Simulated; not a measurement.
Molecule: CH5O3Si (charge -1, singlet). It need not be the lowest isomer of its formula. Whether it binds its extra electron was not tested at this geometry. 
Coordinates optimised at B3LYP-D3(BJ)/def2-TZVP:
```
Si
O 1 1.5602
O 1 1.7027 2 113.30
H 3 0.9620 1 106.23 2 8.64
O 1 1.7027 2 113.30 4 116.20
H 5 0.9620 1 106.23 2 -8.64
C 1 1.8949 2 119.23 6 123.73
H 7 1.0934 1 110.61 2 59.91
H 7 1.0934 8 108.16 1 121.28
H 7 1.0946 8 108.04 9 116.73
```
Charge -1, spin multiplicity 1.

Basis-set convergence of Hartree-Fock and CCSD(T) correlation energies (hartree) with the program. Correlated levels leave the core frozen unless marked. Spin-orbit coupling is left out. No relativistic terms.

```json
[
 {"basis": "aug-cc-pV(D+d)Z", "functions": "169", "E(HF)": "-554.51929", "E(corr, CCSD(T))": "-0.93409"},
 {"basis": "aug-cc-pV(T+d)Z", "functions": "354", "E(HF)": "-554.61066", "E(corr, CCSD(T))": "-1.12330"},
 {"basis": "aug-cc-pV(Q+d)Z", "functions": "639", "E(HF)": "-554.63152", "E(corr, CCSD(T))": "-1.18512"}
]
```

Extrapolating the two largest sets (X = 3 and 4) as X^-3: E(corr) = (64·(-1.18512) - 27·(-1.12330))/37 = -1.2302 Eh, an estimate of the basis-set limit. The largest set recovers 96.3 % of it, the smallest 75.9 %.
